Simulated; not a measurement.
Frontier orbitals of `[AlH2][O]C[SeH]`.

| atom | x (Å) | y (Å) | z (Å) |
| --- | --- | --- | --- |
| Al1 | 1.4296 | -0.0762 | 0.2312 |
| O2 | -0.0620 | -0.3654 | 1.1439 |
| C3 | -1.1053 | 0.1748 | 0.4809 |
| Se4 | -0.5412 | 0.5116 | -1.4633 |
| H5 | 2.1470 | 1.3145 | 0.4934 |
| H6 | 2.2004 | -1.3675 | -0.2640 |
| H7 | -1.9841 | -0.4730 | 0.4188 |
| H8 | -1.3968 | 1.1799 | 0.8102 |
| H9 | -0.6877 | -0.8986 | -1.8510 |

The species carries charge 0 and has multiplicity 1. Correlated methods include outer-core shells of Se, which these sets cover unevenly. Scalar relativity is left out up to krypton. Geometry: relaxed with PBE0-D4/def2-TZVP. It is one conformer, not always the lowest. Basis def2-TZVPP.

```csv
functional,HOMO (eV),LUMO (eV),gap (eV)
PBE,-6.23,-1.87,4.36
BLYP,-6.15,-1.77,4.38
r2SCAN,-6.56,-1.63,4.93
PBE0,-7.62,-0.98,6.64
B3LYP,-7.42,-1.23,6.19
r2SCANh,-7.08,-1.31,5.77
HSE06 (plane-wave form),-7.21,-1.36,5.85
ωB97X-V,-10.02,1.06,11.08
ωB97M-V,-9.87,0.85,10.72
HF,-10.75,2.14,12.89
```

From PBE to PBE0 the HOMO moves by −1.38 eV and the LUMO by +0.88 eV, and with ωB97M-V by −3.64 and +2.71 eV, so the gap grows from 4.36 to 10.71 eV with exact exchange. A positive LUMO is unbound and depends on the basis.

B3LYP here is the variant with VWN-RPA as its local correlation; programs differ in this.

Wall times of runs on this molecule (9 atoms): PBE0-D4/def2-TZVPP single point, 2.7 s; wB97X-V/def2-TZVPP single point, 7 s; B97M-V/def2-TZVPP single point, 7.5 s; wB97M-V/def2-TZVPP single point, 10 s; PBE0-D4/def2-TZVP relaxation, 31 s; PBE0-D4/def2-TZVP vibrational analysis, 2 min. They ran on 4 threads of Intel Xeon Platinum 8259CL. The hosts were shared, so the times are rough. The program was a development build.
